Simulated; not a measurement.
Isolated molecules relaxed with PBE0-D4/def2-TZVP; ΔE leaves out vibrations. CBS: MP2 limit from def2 TZ/QZ plus the TZ coupled-cluster correction, frozen cores. This one scheme is used for every species. One conformer a species, not always the lowest.

`C[SiH2][Al]([CH3])[Cl]` + NH₃ → `[CH3][Al]([NH2])[Cl]` + `C[SiH3]`  (cleavage of the Al–Si bond)

`C[SiH2][Al]([CH3])[Cl]`:

```xyz
13

C     1.972    0.112    0.925
Si    1.257   -0.666   -0.635
Al   -1.148   -0.282   -0.914
C    -2.311    0.694    0.303
Cl   -2.017   -1.102   -2.658
H     1.486   -0.287    1.819
H     1.830    1.195    0.922
H     3.042   -0.089    1.003
H     1.514   -2.137   -0.616
H     1.978   -0.132   -1.829
H    -3.352    0.697   -0.026
H    -1.981    1.734    0.398
H    -2.270    0.262    1.308
```

NH₃:

Cartesian coordinates in Å:
```
N -0.142 0.059 -0.236
H 0.145 -0.911 -0.204
H 0.697 0.620 -0.151
H -0.700 0.232 0.591
```

`[CH3][Al]([NH2])[Cl]`:

Cartesian coordinates in Å:
```
C -0.972 0.501 -1.042
Al 0.208 0.318 0.482
N 1.115 -1.145 0.848
Cl 0.475 1.918 1.827
H -1.993 0.725 -0.720
H -1.001 -0.406 -1.651
H -0.654 1.329 -1.683
H 1.731 -1.252 1.638
H 1.091 -1.990 0.301
```

`C[SiH3]`:

Z-matrix (Å, degrees):
```
C
Si 1 1.871
H 1 1.092 2 110.8
H 1 1.092 2 110.8 3 -120.0
H 1 1.092 2 110.8 3 120.0
H 2 1.488 1 110.7 3 -179.9
H 2 1.488 1 110.7 3 -59.9
H 2 1.488 1 110.7 3 60.1
```

| species | MP2/def2-QZVPP energy (Eh) |
| --- | --- |
| `C[SiH2][Al]([CH3])[Cl]` | -1071.73196 |
| NH₃ | -56.47584 |
| `[CH3][Al]([NH2])[Cl]` | -797.57634 |
| `C[SiH3]` | -330.67167 |

(1) Work out ΔE.

Largest T1 diagnostic among the species: 0.010.

## Answers

(1) ΔE = (-797.57634) + (-330.67167) − (-1071.73196) − (-56.47584) = -0.04021 Eh = -25.2 kcal/mol. CCSD(T)/CBS gives -23.2 kcal/mol.

The D4 term adds +0.8 kcal/mol with B3LYP and +0.6 kcal/mol with PBE0; it sums over pairs of atoms, weighted by their polarisabilities, and B3LYP, whose exchange is more repulsive, gets the larger term. From PBE to PBE0 (25 % exact exchange), in def2-TZVPP and without D4, ΔE moves by −1.2 kcal/mol.

B3LYP here is the variant with VWN-RPA as its local correlation; programs differ in this.

Wall times of runs on species here (4 to 13 atoms): PBE0-D4/def2-TZVPP single point (4 runs), 0.46 to 3.6 s each on 2 to 4 threads; PBE0-D4/def2-TZVP relaxation (4 runs), 2.4 to 50 s each on 2 to 4 threads; CCSD(T)/def2-QZVPP single point, 10 s on 2 threads; PBE0-D4/def2-TZVP vibrational analysis (3 runs), 7.5 s to 2.3 min each on 2 to 4 threads; MP2/def2-QZVPP single point (2 runs), 16 to 21 s each on 2 to 4 threads; CCSD(T)/def2-TZVPP single point (4 runs), 1.6 s to 1.8 min each on 2 to 4 threads. They ran on various AMD EPYC and Arm Neoverse processors (where recorded). Some hosts were shared, so the times are rough. The program was a development build.
